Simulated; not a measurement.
A set of 12 reactions (isomerisation), with CCSD(T)/CBS values in kJ/mol:

```csv
reaction,ΔE
`[SiH3][SiH2][O][GeH3]` → `O[SiH2][SiH2][GeH3]`,10.7
`C=C1OC1[SiH3]` → `[SiH3]C1=CCO1`,-22.6
`CB[SiH](C)Cl` → `BCC[SiH2]Cl`,41.5
`CCCCSCC` → `CC(C)C(C)(C)S`,-17.2
`COC(=O)CC=O` → `CC(=O)OC(C)=O`,-71.2
`CC/C=C(/C)CC` → `CCC1CCCC1`,-53.8
`[SiH3]COCS` → `OCSC[SiH3]`,-51.4
`CCCCSCC` → `CCCSCCC`,-1.8
`CCOC(C)(C)C` → `CC(C)C(C)(C)O`,-37.2
`[SiH3][SiH2][O][GeH3]` → `O[SiH]([SiH3])[GeH3]`,18.5
`C=CC(C)F` → `FC1CCC1`,14.3
`CC1[SiH2]C[SiH2]1` → `C[Si]1([SiH3])CC1`,76.6
```

Calculated with an electronic-structure code (gas phase, PBE0-D4/def2-TZVP geometries, no zero-point term in ΔE). CCSD(T)/CBS adds triple-zeta CCSD(T) − MP2 to the extrapolated MP2 energy (def2 sets, frozen cores). Functionals use def2-TZVPP. B3LYP here is the variant with VWN-RPA as its local correlation; programs differ in this. For Ge outer-core shells are correlated without core-valence functions, which leaves a few kJ/mol of doubt a bond. Scalar relativity is left out up to krypton. Each species was taken in one conformer, which may not be the lowest.

Task: Give the mean, mean absolute and largest difference (level minus CCSD(T)/CBS, kJ/mol) for: PBE-D4, r2SCAN-D4, B3LYP-D4, ωB97X-V, ωB97M-V, PBE, r2SCAN, MP2/def2-TZVPP, SCS-MP2/def2-TZVPP, CCSD(T)/def2-TZVPP, HF/def2-QZVPP, MP2/def2-QZVPP, SCS-MP2/def2-QZVPP, MP2/CBS(def2). (Estimate.)

Result: The calculation gave: 
```tsv
level	mean	mean absolute	largest
PBE-D4	-1.3	9.1	-17.3
r2SCAN-D4	0.7	5.8	12.6
B3LYP-D4	5.3	6.9	16.5
ωB97X-V	0.1	5.2	-14.0
ωB97M-V	0.4	2.8	-6.3
PBE	-0.4	10.9	-20.9
r2SCAN	0.9	6.3	12.6
MP2/def2-TZVPP	-1.7	4.8	-9.7
SCS-MP2/def2-TZVPP	2.2	4.5	15.1
CCSD(T)/def2-TZVPP	0.7	2.3	5.2
HF/def2-QZVPP	11.9	14.5	29.6
MP2/def2-QZVPP	-1.9	4.6	-8.5
SCS-MP2/def2-QZVPP	2.0	3.8	13.3
MP2/CBS(def2)	-2.4	4.2	-7.7
```

The largest T1 diagnostic in the set is 0.015, for `COC(=O)CC=O` (customary mark 0.02).

CCSD(T)/CBS is a level of theory with its own doubt, and the functionals carry their triple-zeta basis error, so these figures describe this set and don't rank the functionals.

Wall times of runs on species here (11 to 21 atoms): PBE-D4/def2-TZVPP single point (22 runs), 1.2 to 15 s each on 2 to 4 threads, plus one NVIDIA H100 GPU for 8 of the runs; PBE0-D4/def2-TZVP vibrational analysis (12 runs), 67 s to 8.7 min each on 2 to 4 threads, plus one NVIDIA H100 GPU for one of the runs. They ran on various AMD EPYC, Arm Neoverse and Intel Xeon processors (where recorded). Some hosts and some GPUs were shared, and the program was a development build.
